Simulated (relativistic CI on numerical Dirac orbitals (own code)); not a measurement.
Calculated levels, Pa³⁷⁺

Method of calculation: Dirac-Coulomb-Breit CI, KLI orbitals optimised for each configuration, model QED (radiative potential, 1s self-energy scaled to tabulated hydrogen-like ionisation energies), unscaled Slater integrals (own radial code, finite nucleus).

CI space (outside the closed core [Ar] 3d10 4p6 4d10): 4s2 4f8, 4s2 4f7 5s, 4s2 4f6 5s2, 4s 4f9, 4f10, 4f9 5s. Levels of other configurations are missing.

| No. | Configuration | Term | J | E (cm⁻¹) | % | Landé g | jj configuration (%) |
| --- | --- | --- | --- | --- | --- | --- | --- |
| 41 | 4s2 4f8 | 5I | 7 | 208301 | 28 | 1.148 | 4f5/2^5 4f7/2^3 (74) |
| 42 | 4s2 4f8 | 5I | 5 | 211626 | 24 | 1.046 | 4f5/2^4 4f7/2^4 (88) |
| 43 | 4s2 4f8 | 3P | 0 | 212898 | 45 |  | 4f5/2^4 4f7/2^4 (35) |
| 44 | 4s2 4f8 | 3O | 12 | 213962 | 69 | 1.052 | 4f5/2^4 4f7/2^4 (98) |
| 45 | 4s2 4f8 | 5G | 4 | 215099 | 21 | 1.101 | 4f5/2^4 4f7/2^4 (70) |
| 46 | 4s2 4f8 | 3N | 11 | 215307 | 50 | 1.044 | 4f5/2^4 4f7/2^4 (99) |
| 47 | 4s2 4f8 | 3F | 3 | 217048 | 21 | 0.926 | 4f5/2^5 4f7/2^3 (47) |
| 48 | 4s2 4f8 | 3I | 6 | 218252 | 19 | 1.005 | 4f5/2^4 4f7/2^4 (57) |
| 49 | 4s2 4f8 | 5H | 3 | 221308 | 31 | 0.857 | 4f5/2^4 4f7/2^4 (57) |
| 50 | 4s2 4f8 | 3M | 8 | 221885 | 29 | 1.040 | 4f5/2^4 4f7/2^4 (91) |
| 51 | 4s2 4f8 | 5K | 9 | 222725 | 36 | 1.052 | 4f5/2^4 4f7/2^4 (94) |
| 52 | 4s2 4f8 | 5I | 6 | 224957 | 22 | 1.082 | 4f5/2^4 4f7/2^4 (87) |
| 53 | 4s2 4f8 | 3D | 1 | 226301 | 44 | 1.100 | 4f5/2^5 4f7/2^3 (53) |
| 54 | 4s2 4f8 | 5I | 7 | 229338 | 30 | 1.065 | 4f5/2^4 4f7/2^4 (80) |
| 55 | 4s2 4f8 | 5G | 3 | 230613 | 24 | 1.232 | 4f5/2^4 4f7/2^4 (46) |
| 56 | 4s2 4f8 | 5G | 2 | 231161 | 26 | 1.009 | 4f5/2^4 4f7/2^4 (76) |
| 57 | 4s2 4f8 | 5I | 5 | 232806 | 30 | 1.005 | 4f5/2^4 4f7/2^4 (85) |
| 58 | 4s2 4f8 | 3M | 10 | 235845 | 69 | 1.067 | 4f5/2^4 4f7/2^4 (98) |
| 59 | 4s2 4f8 | 3D | 1 | 236155 | 30 | 1.192 | 4f5/2^4 4f7/2^4 (65) |
| 60 | 4s2 4f8 | 3G | 4 | 236962 | 30 | 1.144 | 4f5/2^4 4f7/2^4 (76) |
| 61 | 4s2 4f8 | 5D | 3 | 242261 | 43 | 1.281 | 4f5/2^3 4f7/2^5 (59) |
| 62 | 4s2 4f8 | 5H | 4 | 243648 | 21 | 1.028 | 4f5/2^4 4f7/2^4 (68) |
| 63 | 4s2 4f8 | 5K | 7 | 244067 | 32 | 1.114 | 4f5/2^4 4f7/2^4 (87) |
| 64 | 4s2 4f8 | 3F | 2 | 244071 | 27 | 0.838 | 4f5/2^4 4f7/2^4 (44) |
| 65 | 4s2 4f8 | 5D | 2 | 247024 | 20 | 1.258 | 4f5/2^4 4f7/2^4 (66) |
| 66 | 4s2 4f8 | 3H | 4 | 247097 | 24 | 1.018 | 4f5/2^4 4f7/2^4 (56) |
| 67 | 4s2 4f8 | 3H | 5 | 247703 | 32 | 1.005 | 4f5/2^4 4f7/2^4 (71) |
| 68 | 4s2 4f8 | 3K | 6 | 248191 | 19 | 1.017 | 4f5/2^4 4f7/2^4 (75) |
| 69 | 4s2 4f8 | 3K | 8 | 248259 | 47 | 1.045 | 4f5/2^4 4f7/2^4 (97) |
| 70 | 4s2 4f8 | 3G | 3 | 251661 | 25 | 1.048 | 4f5/2^4 4f7/2^4 (56) |
| 71 | 4s2 4f8 | 5D | 1 | 252773 | 38 | 1.214 | 4f5/2^4 4f7/2^4 (53) |
| 72 | 4s2 4f8 | 3L | 9 | 252986 | 32 | 1.043 | 4f5/2^4 4f7/2^4 (87) |
| 73 | 4s2 4f8 | 3G | 5 | 256220 | 21 | 1.062 | 4f5/2^4 4f7/2^4 (70) |
| 74 | 4s2 4f8 | 3K | 7 | 257618 | 32 | 1.032 | 4f5/2^4 4f7/2^4 (90) |
| 75 | 4s2 4f8 | 3P | 1 | 257638 | 45 | 1.453 | 4f5/2^3 4f7/2^5 (58) |
| 76 | 4s2 4f8 | 3I | 7 | 261053 | 31 | 1.058 | 4f5/2^4 4f7/2^4 (83) |
| 77 | 4s2 4f8 | 3I | 6 | 263875 | 33 | 1.036 | 4f5/2^4 4f7/2^4 (83) |
| 78 | 4s2 4f8 | 3K | 8 | 264961 | 43 | 1.084 | 4f5/2^4 4f7/2^4 (75) |
| 79 | 4s2 4f8 | 3G | 4 | 265948 | 20 | 1.048 | 4f5/2^5 4f7/2^3 (44) |
| 80 | 4s2 4f8 | 3K | 6 | 267099 | 21 | 1.022 | 4f5/2^4 4f7/2^4 (52) |
| 81 | 4s2 4f8 | 5H | 5 | 269129 | 31 | 1.074 | 4f5/2^4 4f7/2^4 (67) |
| 82 | 4s2 4f8 | 5G | 3 | 273373 | 32 | 1.072 | 4f5/2^4 4f7/2^4 (69) |
| 83 | 4s2 4f8 | 3F | 2 | 273778 | 64 | 0.874 | 4f5/2^4 4f7/2^4 (92) |
| 84 | 4s2 4f8 | 3H | 4 | 274474 | 35 | 1.019 | 4f5/2^4 4f7/2^4 (78) |
| 85 | 4s2 4f8 | 3I | 6 | 281002 | 28 | 1.048 | 4f5/2^4 4f7/2^4 (56) |
| 86 | 4s2 4f8 | 5L | 7 | 283555 | 29 | 1.086 | 4f5/2^3 4f7/2^5 (88) |
| 87 | 4s2 4f8 | 3F | 4 | 283590 | 21 | 1.163 | 4f5/2^3 4f7/2^5 (44) |
| 88 | 4s2 4f8 | 3G | 5 | 284685 | 22 | 1.068 | 4f5/2^4 4f7/2^4 (72) |
| 89 | 4s2 4f8 | 3L | 8 | 288970 | 28 | 1.038 | 4f5/2^4 4f7/2^4 (57) |
| 90 | 4s2 4f8 | 3O | 10 | 288985 | 33 | 1.011 | 4f5/2^3 4f7/2^5 (69) |
| 91 | 4s2 4f8 | 3F | 3 | 291057 | 36 | 0.995 | 4f5/2^4 4f7/2^4 (64) |
| 92 | 4s2 4f8 | 5D | 0 | 291280 | 47 |  | 4f5/2^4 4f7/2^4 (66) |
| 93 | 4s2 4f8 | 3I | 5 | 292068 | 18 | 1.080 | 4f5/2^3 4f7/2^5 (48) |
| 94 | 4s2 4f8 | 3F | 2 | 292895 | 28 | 0.830 | 4f5/2^4 4f7/2^4 (57) |
| 95 | 4s2 4f8 | 5I | 6 | 294523 | 31 | 1.049 | 4f5/2^4 4f7/2^4 (82) |
| 96 | 4s2 4f8 | 3F | 4 | 295234 | 30 | 1.120 | 4f5/2^3 4f7/2^5 (46) |
| 97 | 4s2 4f8 | 5K | 5 | 297612 | 18 | 1.006 | 4f5/2^3 4f7/2^5 (45) |
| 98 | 4s2 4f8 | 3K | 8 | 298630 | 43 | 1.078 | 4f5/2^3 4f7/2^5 (75) |
| 99 | 4s2 4f8 | 5D | 2 | 298812 | 20 | 1.031 | 4f5/2^4 4f7/2^4 (65) |
| 100 | 4s2 4f8 | 3G | 4 | 300940 | 32 | 1.080 | 4f5/2^4 4f7/2^4 (47) |
| 101 | 4s2 4f8 | 3P | 1 | 300962 | 34 | 1.083 | 4f5/2^4 4f7/2^4 (67) |
| 102 | 4s2 4f8 | 5I | 8 | 305309 | 34 | 1.085 | 4f5/2^4 4f7/2^4 (59) |
| 103 | 4s2 4f8 | 3F | 3 | 305431 | 26 | 1.053 | 4f5/2^4 4f7/2^4 (73) |
| 104 | 4s2 4f8 | 5D | 0 | 307977 | 44 |  | 4f5/2^4 4f7/2^4 (50) |
| 105 | 4s2 4f8 | 5F | 2 | 308382 | 34 | 0.947 | 4f5/2^4 4f7/2^4 (87) |
| 106 | 4s2 4f8 | 3M | 10 | 308625 | 45 | 1.042 | 4f5/2^3 4f7/2^5 (69) |
| 107 | 4s2 4f8 | 5H | 4 | 310442 | 22 | 1.035 | 4f5/2^4 4f7/2^4 (67) |
| 108 | 4s2 4f8 | 3M | 9 | 310635 | 39 | 1.028 | 4f5/2^3 4f7/2^5 (69) |
| 109 | 4s2 4f8 | 3O | 11 | 311120 | 50 | 1.044 | 4f5/2^3 4f7/2^5 (99) |
| 110 | 4s2 4f8 | 3I | 6 | 311903 | 33 | 1.039 | 4f5/2^3 4f7/2^5 (42) |

Energies count from the lowest computed level. Filled j subshells are mostly left out of the jj labels.

The mean weight of the leading LS term, summed over parents, in these 70 levels is 32 %, and that of the leading jj configuration (from the same eigenvectors) 69 %, so jj coupling describes them better and the LS labels are nominal.

At this charge energies of transitions that change n are usually good to better than 1 %, and those within a shell (Δn = 0) to a few per cent. Terms inside the open d or f shell come out 10 to 20 % too wide with unscaled integrals.

LS names give the leading component of a level, which can be under half, so a name can repeat, a term be missing and a line seem to break the LS rules.

The run behind this took 0.97 s of wall time on one thread (processor not recorded).
